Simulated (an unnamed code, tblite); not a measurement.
Isomers of Ba4Te3⁺ (doublet), found by a short tight-binding search and relaxed with PBE0-D4/def2-SVP in the unnamed code.

In the def2 sets Ba, Te take a core potential; there is no spin–orbit coupling. The xTB rows come from tblite.

Other spin states weren't relaxed.

A:

```csv
atom,x (Å),y (Å),z (Å)
Ba1,2.116,0.815,-2.694
Ba2,-1.857,-2.979,0.626
Ba3,-1.746,1.471,-0.086
Ba4,1.789,-0.215,1.313
Te5,-1.331,-0.528,2.566
Te6,1.262,2.691,-0.175
Te7,-0.233,-1.255,-1.550
```

B:

Cartesian coordinates in Å:
```
Ba 1.6951 2.3310 -0.8024
Ba -0.3049 -1.5187 -2.5604
Ba 0.8121 -1.2687 1.8538
Ba -2.7002 1.2336 0.3727
Te -1.9884 -1.9251 0.1819
Te 2.4532 -0.8163 -1.0047
Te 0.0331 1.9643 1.9591
```

Question: Estimate which lies lowest at each level, and how far above it the others are (kJ/mol).

Answer: 
```
              level     A    B
           GFN1-xTB   0.0  3.3
   PBE-D4/def2-TZVP  27.9  0.0
r2SCAN-D4/def2-TZVP  37.0  0.0
  PBE0-D4/def2-TZVP  37.4  0.0
```
Point groups (tolerance 0.1 Å): A not assigned, B C3v. Lower isomers may exist.

Hardware: 8 runs behind this (inputs of 7 atoms), on 1 to 4 threads of Arm Neoverse V2. The unnamed code was a development build.
